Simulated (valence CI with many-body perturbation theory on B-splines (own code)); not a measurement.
Results of a calculation; reference values are marked as such.
# From CI to CI+MBPT in Es XIX

Level of theory: valence CI with perturbative core correlation (CI+MBPT): three valence electrons over a frozen Dirac-Fock core [Xe] 4f14 5d10, radial functions for each j: 8 s, 8 p, 9 d, 9 f, 6 g, 3 h, 2 i, with the one-electron correlation potential Σ1 (screened to all orders), the two-electron term Σ2, the three-electron term Σ3, Breit, model QED; selected single and double excitations, second order for the rest (own B-spline code, finite nucleus).

No measured levels were compared; by estimate terms of the open shell hold to a few per cent of their energy, and close levels can change places; configurations with another count of f electrons can be misplaced by thousands of cm⁻¹. Core correlation moves these levels by up to 15000 cm⁻¹, and in measured spectra 5 to 20 % of such shifts remained as error; rates that hang on mixing are uncertain with them.

Each rung adds one term. CI alone is the Dirac-Coulomb CI over the frozen core; QED comes last and gives the full result, which names the levels. Energies are above (5f5/2 6s^2) J=5/2 on the same rung, in cm⁻¹. A blank means that the level has no clear partner on that rung.

Levels are named by their leading jj configuration (3d3/2^4 stands for four electrons in 3d with j = 3/2), which in mixed levels can hold well under half, so a name can repeat and another be missing. Letters in brackets count levels of one name in rising energy.

| Level | CI alone |
| --- | --- |
| (5f7/2 6s^2) J=7/2 | 22830 |
| (6s^2 6p1/2) J=1/2 | 38055 |
| (5f5/2^2 6s) J=7/2 | 188680 |
| (5f5/2^2 6s) J=9/2 | 194338 |
| (5f5/2^2 6s) J=3/2 | 197733 |
| (5f5/2^2 6s) J=5/2 | 201598 |
| (5f5/2 5f7/2 6s) J=11/2 [a] | 210939 |
| (5f5/2 5f7/2 6s) J=9/2 [a] | 213957 |
| (5f5/2 5f7/2 6s) J=7/2 [a] | 214034 |
| (5f5/2 5f7/2 6s) J=9/2 [b] | 221936 |
| (5f5/2 5f7/2 6s) J=7/2 [b] | 223170 |
| (5f5/2 5f7/2 6s) J=5/2 [a] | 224256 |
| (5f7/2^2 6s) J=13/2 | 224679 |
| (5f5/2^2 6s) J=1/2 | 228677 |
| (5f5/2 6s 6p1/2) J=5/2 [a] | 218374 |
| (5f5/2 5f7/2 6s) J=3/2 [a] | 236098 |

Question: What do these energies become with core correlation, Breit and QED?

Answer: (5f7/2 6s^2) J=7/2 23552 (+722); (6s^2 6p1/2) J=1/2 54498 (+16444); (5f5/2^2 6s) J=7/2 178298 (-10382); (5f5/2^2 6s) J=9/2 184580 (-9758); (5f5/2^2 6s) J=3/2 187902 (-9831); (5f5/2^2 6s) J=5/2 192660 (-8938); (5f5/2 5f7/2 6s) J=11/2 [a] 201665 (-9274); (5f5/2 5f7/2 6s) J=9/2 [a] 205253 (-8704); (5f5/2 5f7/2 6s) J=7/2 [a] 205447 (-8587); (5f5/2 5f7/2 6s) J=9/2 [b] 213283 (-8653); (5f5/2 5f7/2 6s) J=7/2 [b] 215231 (-7939); (5f5/2 5f7/2 6s) J=5/2 [a] 215232 (-9024); (5f7/2^2 6s) J=13/2 215543 (-9136); (5f5/2^2 6s) J=1/2 218118 (-10559); (5f5/2 6s 6p1/2) J=5/2 [a] 224763 (+6389); (5f5/2 5f7/2 6s) J=3/2 [a] 226223 (-9875).

Question: How does the ionisation energy move along the ladder, and which term matters most?

Answer: CI alone 353.92, + Σ1 356.52, + Σ2 357.55, + Σ3 357.54, + Breit 357.59, + QED 357.67 eV. The largest step is Σ1, 2.60 eV. NIST lists 367 ± 19 eV (theoretical).

Timing: the run behind this took 3.5 min of wall time on one thread of Arm Neoverse V1. The host was shared with other jobs.
